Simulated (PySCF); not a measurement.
Isomers of C7H10F2.

All values: PBE0/pcSseg-1 (PySCF) at GFN2-xTB geometries, gas phase, one conformer each.

**Question.** Rank by dipole moment, lowest first.
A. `[CH2:1]=[CH:2][CH2:3][CH2:4]/[CH:5]=[CH:6]/[CH:7]([F:8])[F:9]` with C1–C2–C3–C4 121°, C2–C3–C4–C5 66°, C3–C4–C5–C6 -121°, C5–C6–C7–F8 -119°
B. `[CH2:1]=[C:2]=[CH:3][CH2:4][C@H:5]([CH3:6])[CH:7]([F:8])[F:9]` with C2–C3–C4–C5 -115°, C3–C4–C5–C6 -174°, C4–C5–C7–F8 -173°
C. `[F:1][C@@H:2]1[CH2:3][CH2:4][C:5]2([CH2:6][CH2:7]2)[C@H:8]1[F:9]` with F1–C2–C3–C4 -83°, C2–C3–C4–C5 -37°, C3–C4–C5–C6 -118°, C4–C5–C6–C7 -111°
D. `F[C@@H]1[C@H]2CC[C@]1(F)CC2`
E. `[F:1][CH:2]([F:3])[CH2:4][C:5]1=[CH:6][CH2:7][CH2:8][CH2:9]1` with F1–C2–C4–C5 169°, C2–C4–C5–C6 -110°, C5–C6–C7–C8 11°, C6–C7–C8–C9 -18°, C7–C8–C9–C5 18°, C4–C5–C9–C8 170°
F. `FC1(F)CC[C@H]2C[C@@H]1C2`

**Answer.** C (1.56 D), B (2.06 D), E (2.22 D), A (2.47 D), F (2.67 D), D (2.85 D).

**Question.** Rank by the highest Hirshfeld charge on any atom, lowest value first.
A. `[CH2:1]=[CH:2][CH2:3][CH2:4]/[CH:5]=[CH:6]/[CH:7]([F:8])[F:9]` with C1–C2–C3–C4 121°, C2–C3–C4–C5 66°, C3–C4–C5–C6 -121°, C5–C6–C7–F8 -119°
B. `[F:1][C@@H:2]1[CH2:3][CH2:4][C:5]2([CH2:6][CH2:7]2)[C@@H:8]1[F:9]` with F1–C2–C3–C4 -77°, C2–C3–C4–C5 -31°, C3–C4–C5–C6 155°, C4–C5–C6–C7 111°
C. `F[C@@H]1[C@H]2CC[C@]1(F)CC2`
D. `FC1(F)CC[C@H]2C[C@@H]1C2`
E. `F[C@@H]1C[C@]2(F)CC[C@H]1C2`

**Answer.** B (+0.057 e), C (+0.091 e), E (+0.102 e), A (+0.145 e), D (+0.187 e).

**Question.** Rank by the highest IAO charge on any atom, highest value first.
A. `FC1(F)CC[C@H]2C[C@@H]1C2`
B. `[F:1][C@@H:2]1[CH2:3][CH2:4][C:5]2([CH2:6][CH2:7]2)[C@@H:8]1[F:9]` with F1–C2–C3–C4 -77°, C2–C3–C4–C5 -31°, C3–C4–C5–C6 155°, C4–C5–C6–C7 111°
C. `F[C@@H]1[C@H]2CC[C@]1(F)CC2`
D. `F[C@@H]1C[C@]2(F)CC[C@H]1C2`
E. `[CH2:1]=[CH:2][CH2:3][CH2:4]/[CH:5]=[CH:6]\[CH:7]([F:8])[F:9]` with C1–C2–C3–C4 120°, C2–C3–C4–C5 66°, C3–C4–C5–C6 -107°, C5–C6–C7–F8 -104°

**Answer.** A (+0.566 e), E (+0.441 e), D (+0.321 e), C (+0.301 e), B (+0.167 e).

All values together:

```
                     SMILES  μ (D)  HOMO (eV)  LUMO (eV)  lowest IAO charge (e)  highest IAO charge (e)  lowest Hirshfeld charge (e)  highest Hirshfeld charge (e)
   F[C@@H]1CCC2(CC2)[C@H]1F   1.56      -8.19       1.28             -0.331 (F)              +0.166 (C)                   -0.116 (F)                    +0.058 (C)
           F/C=C\CC1(CF)CC1   1.77      -7.48       0.37             -0.329 (F)              +0.162 (H)                   -0.105 (F)                    +0.060 (H)
   FC1(F)CC[C@H]2C[C@@H]1C2   2.67      -8.55       1.16             -0.316 (F)              +0.566 (C)                   -0.114 (F)                    +0.187 (C)
            C=CCC/C=C\C(F)F   2.98      -7.66      -0.46             -0.321 (C)              +0.441 (C)                   -0.121 (F)                    +0.144 (C)
        C=C=CC[C@H](C)C(F)F   2.06      -7.54       0.19             -0.425 (C)              +0.444 (C)                   -0.124 (C)                    +0.145 (C)
             FC(F)CC1=CCCC1   2.22      -7.01       0.38             -0.310 (F)              +0.453 (C)                   -0.113 (F)                    +0.151 (C)
F[C@@H]1[C@H]2CC[C@]1(F)CC2   2.85      -8.32       1.14             -0.320 (F)              +0.301 (C)                   -0.116 (F)                    +0.091 (C)
      C/C=C1/CC[C@@H]1C(F)F   2.23      -7.06       0.16             -0.427 (C)              +0.450 (C)                   -0.120 (C)                    +0.148 (C)
F[C@@H]1C[C@]2(F)CC[C@H]1C2   1.39      -8.51       1.12             -0.328 (F)              +0.321 (C)                   -0.118 (F)                    +0.102 (C)
            C=CCC/C=C/C(F)F   2.47      -7.52      -0.27             -0.323 (C)              +0.444 (C)                   -0.119 (F)                    +0.145 (C)
  F[C@@H]1CCC2(CC2)[C@@H]1F   2.92      -7.95       1.12             -0.322 (F)              +0.167 (C)                   -0.113 (F)                    +0.057 (C)
     C=C[C@@H](C)C(=C)C(F)F   2.37      -7.77      -0.57             -0.415 (C)              +0.440 (C)                 -0.114 (C/F)                    +0.143 (C)
```

Conformers: `[F:1][C@@H:2]1[CH2:3][CH2:4][C:5]2([CH2:6][CH2:7]2)[C@H:8]1[F:9]` with F1–C2–C3–C4 -83°, C2–C3–C4–C5 -37°, C3–C4–C5–C6 -118°, C4–C5–C6–C7 -111°; `[F:1]/[CH:2]=[CH:3]\[CH2:4][C:5]1([CH2:6][F:7])[CH2:8][CH2:9]1` with C2–C3–C4–C5 120°, C3–C4–C5–C6 -67°, C4–C5–C6–F7 179°; `[CH2:1]=[CH:2][CH2:3][CH2:4]/[CH:5]=[CH:6]\[CH:7]([F:8])[F:9]` with C1–C2–C3–C4 120°, C2–C3–C4–C5 66°, C3–C4–C5–C6 -107°, C5–C6–C7–F8 -104°; `[CH2:1]=[C:2]=[CH:3][CH2:4][C@H:5]([CH3:6])[CH:7]([F:8])[F:9]` with C2–C3–C4–C5 -115°, C3–C4–C5–C6 -174°, C4–C5–C7–F8 -173°; `[F:1][CH:2]([F:3])[CH2:4][C:5]1=[CH:6][CH2:7][CH2:8][CH2:9]1` with F1–C2–C4–C5 169°, C2–C4–C5–C6 -110°, C5–C6–C7–C8 11°, C6–C7–C8–C9 -18°, C7–C8–C9–C5 18°, C4–C5–C9–C8 170°; `[CH3:1]/[CH:2]=[C:3]1/[CH2:4][CH2:5][C@@H:6]1[CH:7]([F:8])[F:9]` with C5–C6–C7–F8 179°; `[CH2:1]=[CH:2][CH2:3][CH2:4]/[CH:5]=[CH:6]/[CH:7]([F:8])[F:9]` with C1–C2–C3–C4 121°, C2–C3–C4–C5 66°, C3–C4–C5–C6 -121°, C5–C6–C7–F8 -119°; `[F:1][C@@H:2]1[CH2:3][CH2:4][C:5]2([CH2:6][CH2:7]2)[C@@H:8]1[F:9]` with F1–C2–C3–C4 -77°, C2–C3–C4–C5 -31°, C3–C4–C5–C6 155°, C4–C5–C6–C7 111°; `[CH2:1]=[CH:2][C@@H:3]([CH3:4])[C:5](=[CH2:6])[CH:7]([F:8])[F:9]` with C1–C2–C3–C4 120°, C2–C3–C5–C6 -107°, C3–C5–C7–F8 -174°.

Timing: 12 timed runs behind this (PBE0/pcSseg-1 NMR shielding; inputs of 19 atoms) took 61 s to 1.8 min of wall time each (median 74 s), on one thread of Arm Neoverse N1 or Intel Xeon at 2.7 GHz. The hosts were shared, so the times are rough.
